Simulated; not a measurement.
Molecular dynamics of F2GeH7NO2Si

Input file:

```yaml
crystal:
  periodic: [false, false, false]
  atoms:
    - { symbol: Ge, position_ang: [0.218747, -0.340218, -0.339256] }
    - { symbol: F, position_ang: [-0.902275, -1.139426, 1.518424] }
    - { symbol: F, position_ang: [1.33564, 0.029863, -1.58096] }
    - { symbol: O, position_ang: [0.060388, 1.156011, 0.496329] }
    - { symbol: H, position_ang: [-0.513057, 1.08764, 1.248181] }
    - { symbol: O, position_ang: [-1.074993, -1.107788, -1.177011] }
    - { symbol: H, position_ang: [-1.763865, -1.388485, -0.589055] }
    - { symbol: "N", position_ang: [1.197461, -1.618676, 0.687295] }
    - { symbol: H, position_ang: [1.243893, -2.490246, 0.177102] }
    - { symbol: Si, position_ang: [2.751387, -1.250074, 1.515206] }
    - { symbol: H, position_ang: [2.999028, -2.339444, 2.478917] }
    - { symbol: H, position_ang: [3.829603, -1.196853, 0.512977] }
    - { symbol: H, position_ang: [2.575891, 0.041614, 2.195666] }
    - { symbol: H, position_ang: [0.221753, -1.615219, 1.360188] }
basis:
  gaussian: { orbitals: def2-SVP }
hamiltonian:
  xc: hf
md:
  timestep: 0.5
  n_steps: 200
  ensemble: nve
  temperature: 300.0
  initial_velocities: maxwell_boltzmann
  seed: 3341
```

Command:

```bash
$ dft run input.yaml --threads 4 --pin off --max-ram 5120MiB --backend cpu --events-out ev --progress --plain --runs-dir out
```

It starts at the highest image of a converged band, a first-order saddle point between two minima.

Output, in part (one step line in 3, the closing report, with atoms numbered from 0):

```
md step     0: t =     0.00 fs  T =   300.0 K  F+E_penalty+E_count = -75399.09173372 eV  E_kin = 0.465336 eV  conserved = -75398.62639773 eV  (35 SCF iters)
md step     3: t =     1.50 fs  T =   273.1 K  F+E_penalty+E_count = -75399.04919475 eV  E_kin = 0.423600 eV  conserved = -75398.62559437 eV  (36 SCF iters)
md step     6: t =     3.00 fs  T =   238.4 K  F+E_penalty+E_count = -75398.99552735 eV  E_kin = 0.369863 eV  conserved = -75398.62566480 eV  (36 SCF iters)
md step     9: t =     4.50 fs  T =   202.6 K  F+E_penalty+E_count = -75398.93988074 eV  E_kin = 0.314234 eV  conserved = -75398.62564650 eV  (36 SCF iters)
md step    12: t =     6.00 fs  T =   169.3 K  F+E_penalty+E_count = -75398.88781978 eV  E_kin = 0.262553 eV  conserved = -75398.62526675 eV  (36 SCF iters)
md step    15: t =     7.50 fs  T =   160.1 K  F+E_penalty+E_count = -75398.87426935 eV  E_kin = 0.248396 eV  conserved = -75398.62587312 eV  (35 SCF iters)
md step    18: t =     9.00 fs  T =   137.3 K  F+E_penalty+E_count = -75398.83858012 eV  E_kin = 0.212962 eV  conserved = -75398.62561830 eV  (35 SCF iters)
md step    21: t =    10.50 fs  T =   117.8 K  F+E_penalty+E_count = -75398.80788030 eV  E_kin = 0.182647 eV  conserved = -75398.62523332 eV  (35 SCF iters)
md step    24: t =    12.00 fs  T =   126.4 K  F+E_penalty+E_count = -75398.82174473 eV  E_kin = 0.196021 eV  conserved = -75398.62572356 eV  (35 SCF iters)
md step    27: t =    13.50 fs  T =   134.9 K  F+E_penalty+E_count = -75398.83468546 eV  E_kin = 0.209218 eV  conserved = -75398.62546699 eV  (35 SCF iters)
md step    30: t =    15.00 fs  T =   153.6 K  F+E_penalty+E_count = -75398.86399542 eV  E_kin = 0.238279 eV  conserved = -75398.62571593 eV  (35 SCF iters)
md step    33: t =    16.50 fs  T =   164.8 K  F+E_penalty+E_count = -75398.88147477 eV  E_kin = 0.255560 eV  conserved = -75398.62591482 eV  (36 SCF iters)
md step    36: t =    18.00 fs  T =   158.2 K  F+E_penalty+E_count = -75398.87075697 eV  E_kin = 0.245311 eV  conserved = -75398.62544613 eV  (36 SCF iters)
md step    39: t =    19.50 fs  T =   158.4 K  F+E_penalty+E_count = -75398.87156077 eV  E_kin = 0.245677 eV  conserved = -75398.62588397 eV  (36 SCF iters)
md step    42: t =    21.00 fs  T =   145.3 K  F+E_penalty+E_count = -75398.85085092 eV  E_kin = 0.225351 eV  conserved = -75398.62549946 eV  (35 SCF iters)
md step    45: t =    22.50 fs  T =   140.8 K  F+E_penalty+E_count = -75398.84385351 eV  E_kin = 0.218431 eV  conserved = -75398.62542207 eV  (36 SCF iters)
md step    48: t =    24.00 fs  T =   152.9 K  F+E_penalty+E_count = -75398.86276186 eV  E_kin = 0.237168 eV  conserved = -75398.62559388 eV  (35 SCF iters)
md step    51: t =    25.50 fs  T =   177.2 K  F+E_penalty+E_count = -75398.89996439 eV  E_kin = 0.274934 eV  conserved = -75398.62503061 eV  (36 SCF iters)
md step    54: t =    27.00 fs  T =   243.0 K  F+E_penalty+E_count = -75399.00276610 eV  E_kin = 0.376857 eV  conserved = -75398.62590881 eV  (34 SCF iters)
md step    57: t =    28.50 fs  T =   292.2 K  F+E_penalty+E_count = -75399.07969174 eV  E_kin = 0.453196 eV  conserved = -75398.62649526 eV  (34 SCF iters)
md step    60: t =    30.00 fs  T =   291.3 K  F+E_penalty+E_count = -75399.07738628 eV  E_kin = 0.451903 eV  conserved = -75398.62548341 eV  (34 SCF iters)
md step    63: t =    31.50 fs  T =   317.3 K  F+E_penalty+E_count = -75399.11802891 eV  E_kin = 0.492117 eV  conserved = -75398.62591190 eV  (34 SCF iters)
md step    66: t =    33.00 fs  T =   340.2 K  F+E_penalty+E_count = -75399.15424794 eV  E_kin = 0.527754 eV  conserved = -75398.62649348 eV  (34 SCF iters)
md step    69: t =    34.50 fs  T =   324.1 K  F+E_penalty+E_count = -75399.12821071 eV  E_kin = 0.502774 eV  conserved = -75398.62543644 eV  (34 SCF iters)
md step    72: t =    36.00 fs  T =   336.7 K  F+E_penalty+E_count = -75399.14808388 eV  E_kin = 0.522226 eV  conserved = -75398.62585776 eV  (34 SCF iters)
md step    75: t =    37.50 fs  T =   347.8 K  F+E_penalty+E_count = -75399.16626736 eV  E_kin = 0.539475 eV  conserved = -75398.62679192 eV  (34 SCF iters)
md step    78: t =    39.00 fs  T =   318.2 K  F+E_penalty+E_count = -75399.11844252 eV  E_kin = 0.493577 eV  conserved = -75398.62486534 eV  (34 SCF iters)
md step    81: t =    40.50 fs  T =   356.0 K  F+E_penalty+E_count = -75399.17894187 eV  E_kin = 0.552179 eV  conserved = -75398.62676324 eV  (36 SCF iters)
md step    84: t =    42.00 fs  T =   370.4 K  F+E_penalty+E_count = -75399.20055099 eV  E_kin = 0.574498 eV  conserved = -75398.62605316 eV  (34 SCF iters)
md step    87: t =    43.50 fs  T =   371.4 K  F+E_penalty+E_count = -75399.20155326 eV  E_kin = 0.576113 eV  conserved = -75398.62544054 eV  (34 SCF iters)
md step    90: t =    45.00 fs  T =   407.8 K  F+E_penalty+E_count = -75399.25903525 eV  E_kin = 0.632500 eV  conserved = -75398.62653558 eV  (34 SCF iters)
md step    93: t =    46.50 fs  T =   406.0 K  F+E_penalty+E_count = -75399.25576341 eV  E_kin = 0.629762 eV  conserved = -75398.62600164 eV  (34 SCF iters)
md step    96: t =    48.00 fs  T =   415.6 K  F+E_penalty+E_count = -75399.27038308 eV  E_kin = 0.644590 eV  conserved = -75398.62579337 eV  (35 SCF iters)
md step    99: t =    49.50 fs  T =   439.7 K  F+E_penalty+E_count = -75399.30888910 eV  E_kin = 0.681979 eV  conserved = -75398.62690980 eV  (34 SCF iters)
md step   102: t =    51.00 fs  T =   401.6 K  F+E_penalty+E_count = -75399.24845649 eV  E_kin = 0.622955 eV  conserved = -75398.62550197 eV  (34 SCF iters)
md step   105: t =    52.50 fs  T =   393.7 K  F+E_penalty+E_count = -75399.23640296 eV  E_kin = 0.610695 eV  conserved = -75398.62570754 eV  (34 SCF iters)
md step   108: t =    54.00 fs  T =   397.8 K  F+E_penalty+E_count = -75399.24394280 eV  E_kin = 0.617095 eV  conserved = -75398.62684757 eV  (34 SCF iters)
md step   111: t =    55.50 fs  T =   368.4 K  F+E_penalty+E_count = -75399.19620937 eV  E_kin = 0.571434 eV  conserved = -75398.62477556 eV  (34 SCF iters)
md step   114: t =    57.00 fs  T =   405.2 K  F+E_penalty+E_count = -75399.25536074 eV  E_kin = 0.628568 eV  conserved = -75398.62679312 eV  (35 SCF iters)
md step   117: t =    58.50 fs  T =   408.8 K  F+E_penalty+E_count = -75399.26010067 eV  E_kin = 0.634151 eV  conserved = -75398.62594935 eV  (34 SCF iters)
md step   120: t =    60.00 fs  T =   411.9 K  F+E_penalty+E_count = -75399.26393038 eV  E_kin = 0.638832 eV  conserved = -75398.62509862 eV  (35 SCF iters)
md step   123: t =    61.50 fs  T =   467.8 K  F+E_penalty+E_count = -75399.35239149 eV  E_kin = 0.725558 eV  conserved = -75398.62683395 eV  (34 SCF iters)
md step   126: t =    63.00 fs  T =   474.6 K  F+E_penalty+E_count = -75399.36190661 eV  E_kin = 0.736176 eV  conserved = -75398.62573062 eV  (35 SCF iters)
md step   129: t =    64.50 fs  T =   496.8 K  F+E_penalty+E_count = -75399.39692261 eV  E_kin = 0.770565 eV  conserved = -75398.62635774 eV  (35 SCF iters)
md step   132: t =    66.00 fs  T =   508.3 K  F+E_penalty+E_count = -75399.41518459 eV  E_kin = 0.788461 eV  conserved = -75398.62672394 eV  (34 SCF iters)
md step   135: t =    67.50 fs  T =   466.4 K  F+E_penalty+E_count = -75399.34867514 eV  E_kin = 0.723416 eV  conserved = -75398.62525870 eV  (35 SCF iters)
md step   138: t =    69.00 fs  T =   469.2 K  F+E_penalty+E_count = -75399.35400763 eV  E_kin = 0.727817 eV  conserved = -75398.62619041 eV  (35 SCF iters)
md step   141: t =    70.50 fs  T =   456.1 K  F+E_penalty+E_count = -75399.33384244 eV  E_kin = 0.707447 eV  conserved = -75398.62639561 eV  (35 SCF iters)
md step   144: t =    72.00 fs  T =   436.9 K  F+E_penalty+E_count = -75399.30329303 eV  E_kin = 0.677743 eV  conserved = -75398.62554993 eV  (34 SCF iters)
md step   147: t =    73.50 fs  T =   451.8 K  F+E_penalty+E_count = -75399.32739837 eV  E_kin = 0.700786 eV  conserved = -75398.62661282 eV  (34 SCF iters)
md step   150: t =    75.00 fs  T =   433.9 K  F+E_penalty+E_count = -75399.29833035 eV  E_kin = 0.673108 eV  conserved = -75398.62522271 eV  (35 SCF iters)
md step   153: t =    76.50 fs  T =   467.8 K  F+E_penalty+E_count = -75399.35179216 eV  E_kin = 0.725684 eV  conserved = -75398.62610780 eV  (35 SCF iters)
md step   156: t =    78.00 fs  T =   489.6 K  F+E_penalty+E_count = -75399.38616934 eV  E_kin = 0.759496 eV  conserved = -75398.62667347 eV  (35 SCF iters)
md step   159: t =    79.50 fs  T =   491.2 K  F+E_penalty+E_count = -75399.38752165 eV  E_kin = 0.761928 eV  conserved = -75398.62559414 eV  (35 SCF iters)
md step   162: t =    81.00 fs  T =   512.1 K  F+E_penalty+E_count = -75399.42137731 eV  E_kin = 0.794396 eV  conserved = -75398.62698162 eV  (35 SCF iters)
md step   165: t =    82.50 fs  T =   477.7 K  F+E_penalty+E_count = -75399.36615202 eV  E_kin = 0.740972 eV  conserved = -75398.62517989 eV  (34 SCF iters)
md step   168: t =    84.00 fs  T =   492.7 K  F+E_penalty+E_count = -75399.39061319 eV  E_kin = 0.764312 eV  conserved = -75398.62630104 eV  (35 SCF iters)
md step   171: t =    85.50 fs  T =   482.2 K  F+E_penalty+E_count = -75399.37462297 eV  E_kin = 0.748003 eV  conserved = -75398.62662014 eV  (34 SCF iters)
md step   174: t =    87.00 fs  T =   460.1 K  F+E_penalty+E_count = -75399.33885202 eV  E_kin = 0.713663 eV  conserved = -75398.62518880 eV  (35 SCF iters)
md step   177: t =    88.50 fs  T =   483.1 K  F+E_penalty+E_count = -75399.37654243 eV  E_kin = 0.749406 eV  conserved = -75398.62713600 eV  (35 SCF iters)
md step   180: t =    90.00 fs  T =   450.6 K  F+E_penalty+E_count = -75399.32387780 eV  E_kin = 0.698983 eV  conserved = -75398.62489486 eV  (35 SCF iters)
md step   183: t =    91.50 fs  T =   485.4 K  F+E_penalty+E_count = -75399.37936739 eV  E_kin = 0.752970 eV  conserved = -75398.62639758 eV  (35 SCF iters)
md step   186: t =    93.00 fs  T =   490.3 K  F+E_penalty+E_count = -75399.38720165 eV  E_kin = 0.760454 eV  conserved = -75398.62674733 eV  (34 SCF iters)
md step   189: t =    94.50 fs  T =   473.3 K  F+E_penalty+E_count = -75399.35930752 eV  E_kin = 0.734081 eV  conserved = -75398.62522655 eV  (35 SCF iters)
md step   192: t =    96.00 fs  T =   492.4 K  F+E_penalty+E_count = -75399.39124785 eV  E_kin = 0.763771 eV  conserved = -75398.62747698 eV  (34 SCF iters)
md step   195: t =    97.50 fs  T =   433.2 K  F+E_penalty+E_count = -75399.29688069 eV  E_kin = 0.672011 eV  conserved = -75398.62487019 eV  (34 SCF iters)
md step   198: t =    99.00 fs  T =   437.0 K  F+E_penalty+E_count = -75399.30442724 eV  E_kin = 0.677825 eV  conserved = -75398.62660248 eV  (34 SCF iters)
md step   200: t =   100.00 fs  T =   425.4 K  F+E_penalty+E_count = -75399.28735022 eV  E_kin = 0.659922 eV  conserved = -75398.62742819 eV  (34 SCF iters)
Total energy: -75399.28735022 eV, -2770.8727026481 hartree
Atom 0 at     0.450495    -0.361521    -0.461052 Å, force    -1.410170     0.432351     0.331540 eV/Å
Atom 1 at    -1.814965    -1.439639     2.169886 Å, force    -0.225888     0.393936     0.009459 eV/Å
Atom 2 at     1.344846     0.157518    -1.797617 Å, force     0.340385     0.095485    -0.254494 eV/Å
Atom 3 at     0.120396     1.003891     0.536403 Å, force    -0.393483     0.796411     0.792666 eV/Å
Atom 4 at    -0.293662     0.845547     1.390382 Å, force     0.433514     0.049901    -0.879260 eV/Å
Atom 5 at    -1.055970    -1.003174    -1.006334 Å, force    -0.679942     0.196252    -0.055250 eV/Å
Atom 6 at    -1.780244    -0.499249    -0.633414 Å, force     0.287071    -0.489880    -0.378721 eV/Å
Atom 7 at     1.246340    -1.501559     0.620515 Å, force     0.768355    -1.632574    -0.372254 eV/Å
Atom 8 at     1.234264    -2.476430     0.315857 Å, force    -0.154431     0.620228     0.180616 eV/Å
Atom 9 at     2.730741    -1.124899     1.421108 Å, force     1.326978    -0.589910     0.667813 eV/Å
Atom 10 at     2.918135    -2.148570     2.483492 Å, force    -0.254207     0.311608     0.298044 eV/Å
Atom 11 at     3.967751    -1.382424     0.623864 Å, force    -0.268687     0.332124    -0.250353 eV/Å
Atom 12 at     2.726061     0.282070     1.890700 Å, force    -0.097332    -0.250702     0.004448 eV/Å
Atom 13 at    -1.207176    -2.095716     2.098570 Å, force     0.327837    -0.265230    -0.094254 eV/Å
Dipole moment:    -0.014312    -0.512062     0.505264 e Å
```

The run went to its last step. The conserved energy stayed within 0.14 meV per atom of its start (net change -0.074 meV per atom), so the integration is sound. The kinetic energy rose, since the run started high on the potential surface and went downhill. It ends in pieces (FGeH6NO2Si + FH), so much of that is their flight and rotation, not heat. A run of 0.1 ps of so small a system gives no equilibrium averages. The orbitals stay closed-shell, which can raise the energy where a bond breaks towards radicals; this wasn't checked here.

Between its relaxed ends the band would form Ge1–N8, F2–H14 and break Ge1–F2, N8–H14. These pairs go: Ge1–N8 1.91 → 1.76 Å, F2–H14 1.23 → 0.90 Å, Ge1–F2 2.31 → 3.64 Å, N8–H14 1.19 → 2.93 Å. In the last frame they stand as after the step (other bonds may differ from the relaxed reactants and products). It ends as FGeH6NO2Si + FH. Pairs count as bonded within 1.25 times the sum of covalent radii (0.12 Å more for H–H).

Last frame:

```xyz
14
Properties=species:S:1:pos:R:3
Ge 0.451 -0.361 -0.461
F -1.815 -1.440 2.170
F 1.345 0.158 -1.798
O 0.120 1.004 0.536
H -0.294 0.846 1.390
O -1.056 -1.003 -1.006
H -1.780 -0.499 -0.633
N 1.246 -1.502 0.621
H 1.234 -2.476 0.316
Si 2.731 -1.125 1.421
H 2.918 -2.149 2.483
H 3.968 -1.382 0.624
H 2.726 0.282 1.891
H -1.207 -2.096 2.099
```

The run took 8.2 min on 4 threads of Arm Neoverse V2, with other jobs on the host, peak memory 0.51 GiB.
